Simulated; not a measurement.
Start from `[F][Al]1[CH2][SiH2]1` and change one atom or group to get `[CH3][Al]1[CH2][SiH2]1`.

PBE0-D4/def2-TZVP geometries, multiplicity 1.

```csv
property,`[F][Al]1[CH2][SiH2]1`
HOMO–LUMO gap (B3LYP/def2-TZVPP) / eV,4.54
size of the dipole moment (ωB97M-V/def2-TZVPP) / D,0.78
zero-point energy (PBE0-D4/def2-TZVP) / kJ/mol,115.0
HOMO–LUMO gap (ωB97M-V/def2-TZVPP) / eV,8.59
LUMO energy (PBE/def2-TZVPP) / eV,-2.27
HOMO energy (PBE0/def2-TZVPP) / eV,-6.38
```

Q: Give the same properties after the change, and the shifts. (Estimate.)

A: Computed: 
```csv
property,`[CH3][Al]1[CH2][SiH2]1`,shift
HOMO–LUMO gap (B3LYP/def2-TZVPP) / eV,4.03,-0.51
size of the dipole moment (ωB97M-V/def2-TZVPP) / D,2.11,1.33
zero-point energy (PBE0-D4/def2-TZVP) / kJ/mol,200.9,85.9
HOMO–LUMO gap (ωB97M-V/def2-TZVPP) / eV,8.01,-0.58
LUMO energy (PBE/def2-TZVPP) / eV,-2.22,0.05
HOMO energy (PBE0/def2-TZVPP) / eV,-5.82,0.56
```

With PBE0 the HOMO rises by 0.56 eV and the LUMO rises by 0.05 eV, so the gap narrows by about 0.51 eV. PBE moves the HOMO by 0.52 eV and ωB97M-V by 0.58 eV. The zero-point energy changes by 85.9 kJ/mol with +9 modes. Dipoles are sizes alone; their direction can turn.

B3LYP here is the variant with VWN-RPA as its local correlation; programs differ in this.

Positive LUMOs are unbound, so they and the gaps depend on the basis.

Wall times of runs on species here (8 to 11 atoms): PBE0-D4/def2-TZVPP single point (2 runs), 1.6 to 4.8 s each; B97M-V/def2-TZVPP single point (2 runs), 4.4 to 15 s each; PBE0-D4/def2-TZVP relaxation (2 runs), 18 s to 2 min each; PBE0-D4/def2-TZVP vibrational analysis (2 runs), 54 s to 3.7 min each. They ran on 2 threads of Arm Neoverse V1 or Intel Xeon 6975P-C. The hosts were shared, so the times are rough. The program was a development build.
